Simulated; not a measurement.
## Cost against result

Saddle point of CH$_{5}$AlF$_{2}$O, closed shell (AlHOF₂ ([OH][Al]([F])[F]) + CH₄ → CH₃AlF₂ ([CH3][Al]([F])[F]) + H₂O (still joined by a long Al–O bond); bonds formed: Al1–C6, O2–H5; bonds broken: H5–C6; bonds weakened to dative contacts: Al1–O2), PBE0-D4/def2-TZVP structure:

Al1  (-0.695, 0.185, -0.759)
O2  (1.066, 0.504, -1.110)
F3  (-1.210, -1.186, -1.522)
F4  (-1.674, 1.505, -0.796)
H5  (0.903, 0.116, 0.030)
C6  (0.018, -0.188, 1.161)
H7  (1.580, -0.066, -1.689)
H8  (-0.424, 0.628, 1.738)
H9  (-0.555, -1.107, 1.323)
H10  (0.991, -0.390, 1.625)
(Å)

Barriers are electronic and count from the start structure reached by relaxing down the imaginary mode.

Computed with an electronic-structure code (basis: as named in each row); correlated methods freeze the cores. B3LYP uses VWN-RPA correlation. Extrapolation: Hartree–Fock as exp(−7.88 √X), correlation as X^−2.97.

Times are rough, for one single point on 4 threads of a shared host (AMD EPYC).

The estimate by CCSD(T) at an estimated basis limit (MP2 extrapolated from triple and quadruple zeta, plus CCSD(T) − MP2 in triple zeta) is 1.441 eV.

| method | basis | time (s) | barrier (eV) | method less estimate |
| --- | --- | --- | --- | --- |
| HF | STO-3G | under 1 | 1.531 | 0.090 |
| PBE-D4 | STO-3G | under 1 | 0.419 | -1.022 |
| SPW92 | def2-SVP | under 1 | 0.741 | -0.699 |
| B3LYP-D4 | 6-31G | 1 | 1.305 | -0.135 |
| PBE-D4 | def2-SVP | 1 | 1.021 | -0.420 |
| PBE0-D4 | def2-SVP | 2 | 1.141 | -0.299 |
| SPW92 | def2-TZVPP | 2 | 0.873 | -0.567 |
| PBE-D4 | def2-TZVPP | 3 | 1.142 | -0.299 |
| BLYP-D4 | def2-TZVPP | 3 | 1.337 | -0.103 |
| PBE0-D4 | def2-TZVPP | 4 | 1.246 | -0.194 |
| B3LYP-D4 | def2-TZVPP | 4 | 1.402 | -0.039 |
| wB97M-V | def2-SVP | 5 | 1.248 | -0.193 |
| BHLYP-D4 | def2-TZVPP | 5 | 1.546 | 0.105 |
| CAM-B3LYP-D4 | def2-TZVPP | 6 | 1.401 | -0.039 |
| r2SCAN-D4 | def2-TZVPP | 6 | 1.246 | -0.194 |
| CCSD(T) | def2-SVP | 6 | 1.448 | 0.007 |
| r2SCAN0-D4 | def2-TZVPP | 7 | 1.319 | -0.121 |
| B2PLYP | def2-TZVPP | 9 | 1.440 | -0.001 |
| RPA on PBE | def2-TZVPP | 9 | 1.442 | 0.001 |
| B97M-V | def2-TZVPP | 10 | 1.406 | -0.034 |
| PBE-QIDH | def2-TZVPP | 10 | 1.354 | -0.087 |
| wB97X-V | def2-TZVPP | 11 | 1.395 | -0.045 |
| wB97M-V | def2-TZVPP | 12 | 1.386 | -0.055 |
| MP2 | def2-QZVPP | 37 | 1.403 | -0.038 |
| CCSD(T) | def2-TZVPP | 200 | 1.451 | 0.010 |

All methods are single points on the PBE0-D4 structures.

The T1 diagnostic stays at or below 0.012.

Labels in which every atom is bracketed show which atoms are joined, not bond orders.
